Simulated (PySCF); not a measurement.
One ligand changed at a time: L-Au-X. All species are isolated molecules in the gas phase. One relaxed conformer stands for each flexible species; it need not be the lowest. Multiplicities are imposed; where one is given, others were not computed.

Calculation: PBE-D3(BJ)/def2-TZVP // PBE-D3(BJ)/def2-SVP (PySCF). All candidates: neutral, multiplicity 1. 

```json
{
  "HOMO": "-5.87 eV",
  "LUMO": "-2.70 eV",
  "HOMO–LUMO gap": "3.17 eV"
}
```

### Question
Identify which member has these values.
(A) [Au(CO)(H)]
(B) [Au(H2O)(Cl)]
(C) [Au(CNH)(OH)]
(D) [Au(CO)(CN)]

### Answer
B, [Au(H2O)(Cl)]. The others give [Au(CNH)(OH)]: -5.60 eV, -2.11 eV, 3.48 eV; [Au(CO)(H)]: -6.82 eV, -3.19 eV, 3.63 eV; [Au(CO)(CN)]: -7.77 eV, -3.95 eV, 3.81 eV
